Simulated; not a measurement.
An input meant for closo-1,5-C2B3 (C2H5B3) (charge 0, singlet; scaled by 1.05).

```yaml
crystal:
  periodic: [false, false, false]
  atoms:
    - {symbol: B, position_ang: [0.130675, 0.706171, 0.856552]}
    - {symbol: B, position_ang: [0.697228, -0.865049, -0.122533]}
    - {symbol: C, position_ang: [0.718401, 0.673168, -0.664561]}
    - {symbol: C, position_ang: [-0.718402, -0.673165, 0.664563]}
    - {symbol: B, position_ang: [-0.827901, 0.158873, -0.734024]}
    - {symbol: H, position_ang: [0.277680, 1.500681, 1.820302]}
    - {symbol: H, position_ang: [1.481695, -1.838328, -0.260399]}
    - {symbol: H, position_ang: [1.407206, 1.318604, -1.301773]}
    - {symbol: H, position_ang: [-1.407206, -1.318598, 1.301781]}
    - {symbol: H, position_ang: [-1.759365, 0.337643, -1.559907]}
basis:
  gaussian: {orbitals: "6-31G*"}
magnetization: {spin_polarized: true, initial_magnetization: 1}
hamiltonian: {xc: {name: CAM-B3LYP}}
accuracy: high
scf: {omitted_lower_state_checks: [starts]}
output: {forces: true}
```

```sh
$ dft run in.yaml --threads 2 --pin off --events-out ev --progress --plain --max-ram 4352MiB
```

Shortened log:

```
Error: a molecule whose nuclei and cores have a total charge of 32 cannot have a net charge of 0 together with 1 unpaired electrons
```

Task: What is wrong with this run?

Result: The number of unpaired electrons doesn't fit the electron count. The program refused the input.

The run behind this (10 atoms in its input) lasted 0.05 s of wall time on 2 threads of Arm Neoverse N1. The host was shared, and the program was a development build.
